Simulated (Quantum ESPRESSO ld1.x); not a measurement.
Input file for ld1.x (Quantum ESPRESSO 7.5):

```
 &input
    zed=93.0,
    iswitch=1,
    rel=2,
    dft='PW91',
    config='[Hg] 5f4 6p5.5 6d1 7s1 7p0.5 6f0 7d0',
    rel_dist='energy',
    verbosity='high',
    lsmall=.true.,
    prefix='ld1',
    max_out_wfc=37,
    file_charge='ld1.rho',
 /
```

Output (excerpt):

```
     Program LD1 v.7.5 starts

     --------------------------- All-electron run ----------------------------

     dirac relativistic calculation

     atomic number is 93.00
     dft =PW91   lsd =0 sic =0 latt =0  beta=0.20 tr2=1.0E-14
     Exchange-correlation= PW91
                           (   1   4   2   2   0   0   0)
     mesh =2143 r(mesh) =  99.82319 a.u. xmin = -8.00 dx = 0.00800
     1 Ry =  13.60569312 eV, c = 137.03599908

     n l j   nl                  e(Ry)          e(Ha)          e(eV)
     Spin orbit split results
     1 0 0.5 1S 1( 2.00)   -8743.053646835   -4371.526823418-118955.3048767
     2 0 0.5 2S 1( 2.00)   -1640.014310278    -820.007155139 -22313.5314230
     2 1 0.5 2P 1( 2.00)   -1581.550357080    -790.775178540 -21518.0888170
     2 1 1.5 2P 1( 4.00)   -1284.387871287    -642.193935644 -17474.9872276
     3 0 0.5 3S 1( 2.00)    -415.916907968    -207.958453984  -5658.8378145
     3 1 0.5 3P 1( 2.00)    -389.434479494    -194.717239747  -5298.5260195
     3 1 1.5 3P 1( 4.00)    -320.764724967    -160.382362484  -4364.2264126
     4 0 0.5 4S 1( 2.00)    -107.149234518     -53.574617259  -1457.8396032
     4 1 0.5 4P 1( 2.00)     -95.197362116     -47.598681058  -1295.2260951
     4 1 1.5 4P 1( 4.00)     -77.194695875     -38.597347938  -1050.2873428
     3 2 1.5 3D 1( 4.00)    -279.183918547    -139.591959274  -3798.4907206
     3 2 2.5 3D 1( 6.00)    -265.345827585    -132.672913793  -3610.2139016
     5 0 0.5 5S 1( 2.00)     -24.427834922     -12.213917461   -332.3576256
     5 1 0.5 5P 1( 2.00)     -19.756470415      -9.878235207   -268.8004737
     5 1 1.5 5P 1( 4.00)     -15.438785651      -7.719392826   -210.0553798
     4 2 1.5 4D 1( 4.00)     -58.269003512     -29.134501756   -792.7901804
     4 2 2.5 4D 1( 6.00)     -54.971857165     -27.485928582   -747.9302190
     6 0 0.5 6S 1( 2.00)      -4.245397451      -2.122698726    -57.7615749
     5 2 1.5 5D 1( 4.00)      -8.622409889      -4.311204945   -117.3138629
     5 2 2.5 5D 1( 6.00)      -7.980839252      -3.990419626   -108.5848497
     4 3 2.5 4F 1( 6.00)     -30.087694930     -15.043847465   -409.3639440
     4 3 3.5 4F 1( 8.00)     -29.220456856     -14.610228428   -397.5645689
     5 3 2.5 5F 1( 4.00)      -0.929113199      -0.464556600    -12.6412291
     5 3 3.5 5F 1( 0.00)      -0.856980712      -0.428490356    -11.6598166
     6 1 0.5 6P 1( 2.00)      -2.883200714      -1.441600357    -39.2279441
     6 1 1.5 6P 1( 3.50)      -2.167243685      -1.083621843    -29.4868525
     6 2 1.5 6D 1( 1.00)      -0.697623860      -0.348811930     -9.4916562
     6 2 2.5 6D 1( 0.00)      -0.647684915      -0.323842457     -8.8122022
     7 0 0.5 7S 1( 1.00)      -0.757453382      -0.378726691    -10.3056783
     7 1 0.5 7P 1( 0.50)      -0.497624563      -0.248812282     -6.7705271
     7 1 1.5 7P 1( 0.00)      -0.418353850      -0.209176925     -5.6919941
     6 3 2.5 6F 1( 0.00)      -0.099398942      -0.049699471     -1.3523915
     6 3 3.5 6F 1( 0.00)      -0.098769920      -0.049384960     -1.3438332
     7 2 1.5 7D 1( 0.00)      -0.179560764      -0.089780382     -2.4430487
     7 2 2.5 7D 1( 0.00)      -0.172880739      -0.086440370     -2.3521623
     Averaged results
     1 0     1S 1( 2.00)   -8743.053646835   -4371.526823418-118955.3048767
     2 0     2S 1( 2.00)   -1640.014310278    -820.007155139 -22313.5314230
     2 1     2P 1( 6.00)   -1383.442033218    -691.721016609 -18822.6877574
     3 0     3S 1( 2.00)    -415.916907968    -207.958453984  -5658.8378145
     3 1     3P 1( 6.00)    -343.654643143    -171.827321571  -4675.6596149
     4 0     4S 1( 2.00)    -107.149234518     -53.574617259  -1457.8396032
     4 1     4P 1( 6.00)     -83.195584622     -41.597792311  -1131.9335936
     3 2     3D 1(10.00)    -270.881063970    -135.440531985  -3685.5246292
     5 0     5S 1( 2.00)     -24.427834922     -12.213917461   -332.3576256
     5 1     5P 1( 6.00)     -16.878013906      -8.439006953   -229.6370777
     4 2     4D 1(10.00)     -56.290715704     -28.145357852   -765.8742035
     6 0     6S 1( 2.00)      -4.245397451      -2.122698726    -57.7615749
     5 2     5D 1(10.00)      -8.237467507      -4.118733753   -112.0764550
     4 3     4F 1(14.00)     -29.592130316     -14.796065158   -402.6214439
     5 3     5F 1( 4.00)      -0.887894635      -0.443947318    -12.0804219
     6 1     6P 1( 5.50)      -2.405896028      -1.202948014    -32.7338830
     6 2     6D 1( 1.00)      -0.667660493      -0.333830246     -9.0839838
     7 0     7S 1( 1.00)      -0.757453382      -0.378726691    -10.3056783
     7 1     7P 1( 0.50)      -0.444777421      -0.222388710     -6.0515051
     6 3     6F 1( 0.00)      -0.099039500      -0.049519750     -1.3475011
     7 2     7D 1( 0.00)      -0.175552749      -0.087776375     -2.3885168

     final scf error:  6.1E-15 reached in  27 iterations

     Etot =  -57762.373822 Ry,  -28881.186911 Ha, -785897.132276 eV

     Ekin =   71332.909122 Ry,   35666.454561 Ha,  970533.671079 eV
     Encl = -149558.871814 Ry,  -74779.435907 Ha,-2034852.113729 eV
     Eh   =   21444.588205 Ry,   10722.294102 Ha,  291768.486262 eV
     Exc  =    -980.999334 Ry,    -490.499667 Ha,  -13347.175888 eV

     normalization and overlap integrals

     s(1S/1S) =  1.000000  <r> =   0.0134  <r2> =    0.0003  r(max) =   0.0079
     LC norm =  0.86900246 + SC norm =  0.13099754 =  1.00000000
     s(2S/2S) =  1.000000  <r> =   0.0555  <r2> =    0.0037  r(max) =   0.0476
     LC norm =  0.96907547 + SC norm =  0.03092453 =  1.00000000
     s(2P/2P) =  1.000000  <r> =   0.0449  <r2> =    0.0026  r(max) =   0.0346
     LC norm =  0.96896681 + SC norm =  0.03103319 =  1.00000000
     s(2P/2P) =  1.000000  <r> =   0.0553  <r2> =    0.0037  r(max) =   0.0429
     LC norm =  0.97389264 + SC norm =  0.02610736 =  1.00000000
     s(3S/3S) =  1.000000  <r> =   0.1447  <r2> =    0.0241  r(max) =   0.1347
     LC norm =  0.98937179 + SC norm =  0.01062821 =  1.00000000
     s(3P/3P) =  1.000000  <r> =   0.1359  <r2> =    0.0217  r(max) =   0.1244
     LC norm =  0.98942398 + SC norm =  0.01057602 =  1.00000000
     s(3P/3P) =  1.000000  <r> =   0.1546  <r2> =    0.0278  r(max) =   0.1425
     LC norm =  0.99087341 + SC norm =  0.00912659 =  1.00000000
     s(4S/4S) =  1.000000  <r> =   0.3143  <r2> =    0.1117  r(max) =   0.2998
     LC norm =  0.99612909 + SC norm =  0.00387091 =  1.00000000
     s(4P/4P) =  1.000000  <r> =   0.3125  <r2> =    0.1113  r(max) =   0.2951
     LC norm =  0.99623351 + SC norm =  0.00376649 =  1.00000000
     s(4P/4P) =  1.000000  <r> =   0.3493  <r2> =    0.1386  r(max) =   0.3300
     LC norm =  0.99679146 + SC norm =  0.00320854 =  1.00000000
     s(3D/3D) =  1.000000  <r> =   0.1332  <r2> =    0.0208  r(max) =   0.1103
     LC norm =  0.99098029 + SC norm =  0.00901971 =  1.00000000
     s(3D/3D) =  1.000000  <r> =   0.1387  <r2> =    0.0224  r(max) =   0.1148
     LC norm =  0.99134002 + SC norm =  0.00865998 =  1.00000000
     s(5S/5S) =  1.000000  <r> =   0.6533  <r2> =    0.4772  r(max) =   0.6209
     LC norm =  0.99874319 + SC norm =  0.00125681 =  1.00000000
     s(5P/5P) =  1.000000  <r> =   0.6790  <r2> =    0.5178  r(max) =   0.6411
     LC norm =  0.99884003 + SC norm =  0.00115997 =  1.00000000
     s(5P/5P) =  1.000000  <r> =   0.7583  <r2> =    0.6453  r(max) =   0.7113
     LC norm =  0.99903361 + SC norm =  0.00096639 =  1.00000000
     s(4D/4D) =  1.000000  <r> =   0.3456  <r2> =    0.1377  r(max) =   0.3171
     LC norm =  0.99700214 + SC norm =  0.00299786 =  1.00000000
     s(4D/4D) =  1.000000  <r> =   0.3566  <r2> =    0.1463  r(max) =   0.3274
     LC norm =  0.99713640 + SC norm =  0.00286360 =  1.00000000
     s(6S/6S) =  1.000000  <r> =   1.4362  <r2> =    2.3030  r(max) =   1.3171
     LC norm =  0.99969181 + SC norm =  0.00030819 =  1.00000000
     s(5D/5D) =  1.000000  <r> =   0.8468  <r2> =    0.8145  r(max) =   0.7644
     LC norm =  0.99922895 + SC norm =  0.00077105 =  1.00000000
     s(5D/5D) =  1.000000  <r> =   0.8748  <r2> =    0.8692  r(max) =   0.7893
     LC norm =  0.99927140 + SC norm =  0.00072860 =  1.00000000
     s(4F/4F) =  1.000000  <r> =   0.3448  <r2> =    0.1392  r(max) =   0.2790
     LC norm =  0.99747825 + SC norm =  0.00252175 =  1.00000000
     s(4F/4F) =  1.000000  <r> =   0.3502  <r2> =    0.1434  r(max) =   0.2835
     LC norm =  0.99753325 + SC norm =  0.00246675 =  1.00000000
     s(5F/5F) =  1.000000  <r> =   1.3637  <r2> =    2.2885  r(max) =   1.0115
     LC norm =  0.99966821 + SC norm =  0.00033179 =  1.00000000
     s(5F/5F) =  1.000000  <r> =   1.4041  <r2> =    2.4368  r(max) =   1.0278
     LC norm =  0.99968385 + SC norm =  0.00031615 =  1.00000000
     s(6P/6P) =  1.000000  <r> =   1.6016  <r2> =    2.8809  r(max) =   1.4382
     LC norm =  0.99975336 + SC norm =  0.00024664 =  1.00000000
     s(6P/6P) =  1.000000  <r> =   1.8351  <r2> =    3.7866  r(max) =   1.6346
     LC norm =  0.99981171 + SC norm =  0.00018829 =  1.00000000
     s(6D/6D) =  1.000000  <r> =   2.7331  <r2> =    8.6548  r(max) =   2.1977
     LC norm =  0.99991760 + SC norm =  0.00008240 =  1.00000000
     s(6D/6D) =  1.000000  <r> =   2.8664  <r2> =    9.5233  r(max) =   2.3057
     LC norm =  0.99992547 + SC norm =  0.00007453 =  1.00000000
     s(7S/7S) =  1.000000  <r> =   3.6104  <r2> =   14.5755  r(max) =   3.2265
     LC norm =  0.99995095 + SC norm =  0.00004905 =  1.00000000
     s(7P/7P) =  1.000000  <r> =   4.4038  <r2> =   21.7840  r(max) =   3.8474
     LC norm =  0.99996756 + SC norm =  0.00003244 =  1.00000000
     s(7P/7P) =  1.000000  <r> =   5.0020  <r2> =   28.0372  r(max) =   4.3728
     LC norm =  0.99997428 + SC norm =  0.00002572 =  1.00000000
     s(6F/6F) =  1.000000  <r> =   9.1123  <r2> =   95.6281  r(max) =   7.8413
     LC norm =  0.99999402 + SC norm =  0.00000598 =  1.00000000
     s(6F/6F) =  1.000000  <r> =   9.1767  <r2> =   96.9784  r(max) =   7.8413
     LC norm =  0.99999387 + SC norm =  0.00000613 =  1.00000000
     s(7D/7D) =  1.000000  <r> =   7.7685  <r2> =   67.5875  r(max) =   7.3551
     LC norm =  0.99998729 + SC norm =  0.00001271 =  1.00000000
     s(7D/7D) =  1.000000  <r> =   7.9593  <r2> =   71.0492  r(max) =   7.4738
     LC norm =  0.99998755 + SC norm =  0.00001245 =  1.00000000

     LC charge = 91.23116152 + SC charge =  0.76883848 = 92.00000000

     ------------------------ End of All-electron run ------------------------
```

Run on one thread of a shared host, so times are rough (Intel(R) Xeon(R) Processor @ 2.60GHz): 0.86 s of CPU time, 0.92 s wall, 27 iterations on 2143 mesh points.
